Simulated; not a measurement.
Results of a calculation; reference values are marked as such.
All-electron atom: Cd III in [Kr] 4d9 5s1 (not the ground configuration). Code: a radial shooting solver on a logarithmic mesh with Libxc functionals. Model: scalar-relativistic Kohn-Sham, BP86, spin-polarised, spherical densities, point nucleus; open shells are filled with parallel spins first (spin-orbit coupling, left out, can overturn this in heavy ions).

Normalised radial functions P(r) = r R(r), r in bohr:

r           4p up  5s down
0.003732   0.0086   0.0511
0.004938   0.0141   0.0622
0.006587   0.0234   0.0744
0.008715   0.0378   0.0857
0.01153    0.0602   0.0941
0.01538    0.0952   0.0961
0.02035    0.1444   0.0865
0.02692    0.2107   0.0602
0.03591    0.2931   0.0123
0.04751    0.3725  -0.0518
0.06287    0.4197  -0.1183
0.08385    0.3825  -0.1576
0.1109     0.2121  -0.1294
0.1468    -0.0966  -0.0173
0.1958    -0.4581   0.1443
0.2591    -0.6414   0.2372
0.3428    -0.4486   0.1543
0.4572     0.1494  -0.1054
0.6049     0.8190  -0.3384
0.8003     1.1661  -0.3165
1.067      1.0194   0.0243
1.412      0.6123   0.4572
1.869      0.2547   0.7227
2.492      0.0667   0.6943
3.298      0.0106   0.4554
4.364      0.0008   0.1993
5.82       0.0000   0.0520
7.7        0.0000   0.0076

4p up: eigenvalue -91.491 eV, 2 radial nodes at r = 0.136, 0.430 bohr, <r> = 0.954 bohr, 90 % of the charge inside 1.41 bohr. 5s down (empty): eigenvalue -22.486 eV, 4 radial nodes at r = 0.0381, 0.152, 0.412, 1.05 bohr, <r> = 2.39 bohr, 90 % of the charge inside 3.48 bohr.

Cost: the run behind this took 0.29 s of wall time on one thread (processor not recorded).
